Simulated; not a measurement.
C4H12NSi (SMILES CCN([SiH2])CC), doublet, geometry from GFN2-xTB. Base run: HF/cc-pVDZ.

The program was given this input:
Input:
```yaml
crystal:
  periodic: [false, false, false]
  atoms:
    - {symbol: C, position_ang: [-1.92588498, -1.47617990, 0.27048554]}
    - {symbol: C, position_ang: [-1.32633614, -0.46979559, -0.71344287]}
    - {symbol: N, position_ang: [-0.06969928, 0.09220358, -0.28885846]}
    - {symbol: Si, position_ang: [-0.04972511, 1.47568774, 0.74674623]}
    - {symbol: C, position_ang: [1.04653451, -0.81889710, -0.37668487]}
    - {symbol: C, position_ang: [2.38788111, -0.10770221, -0.30523138]}
    - {symbol: H, position_ang: [-2.06050484, -1.00546581, 1.24188278]}
    - {symbol: H, position_ang: [-1.27282797, -2.33752206, 0.38830128]}
    - {symbol: H, position_ang: [-2.89091225, -1.82184768, -0.09181394]}
    - {symbol: H, position_ang: [-2.03332417, 0.35026801, -0.85711114]}
    - {symbol: H, position_ang: [-1.18066480, -0.95900663, -1.68577292]}
    - {symbol: H, position_ang: [-1.42399733, 1.93135749, 0.92786370]}
    - {symbol: H, position_ang: [0.81558417, 2.50399472, 0.17296268]}
    - {symbol: H, position_ang: [1.00425351, -1.57734528, 0.42124379]}
    - {symbol: H, position_ang: [0.97433300, -1.35093247, -1.33503215]}
    - {symbol: H, position_ang: [3.19181521, -0.82441872, -0.45747408]}
    - {symbol: H, position_ang: [2.44946617, 0.65745251, -1.07442893]}
    - {symbol: H, position_ang: [2.51765906, 0.36386136, 0.66618224]}
basis:
  gaussian:
    orbitals: cc-pVDZ
hamiltonian:
  xc: hf
magnetization: {spin_polarized: true, initial_magnetization: 1}
```

Each row names what was changed in the base input (with any setting that the change needs).

| change | ΔE vs base (mEh) |
|---|---|
| base | 0.000 |
| fitting.mean_field = def2-universal-JKFIT | 0.064 |
| lower_state_search = off | 0.000 |
| nuclear_model = gaussian | 0.194 |
| point_charge = charge:0.5 position_ang:-4.8896, 1.6698, 3.2629 | -1.185 |
| point_charge = charge:1.0 position_ang:0.2196, -4.8813, -4.4125 | 0.773 |
| forces = on | 0.000 |
| fitting.mean_field = cc-pVTZ-JKFIT | 0.060 |
| accuracy = high | -0.007 |
| point_charge = charge:-1.0 position_ang:-5.0953, 3.199, -1.1789 | -1.834 |
| lower_state_search = full | 0.000 |
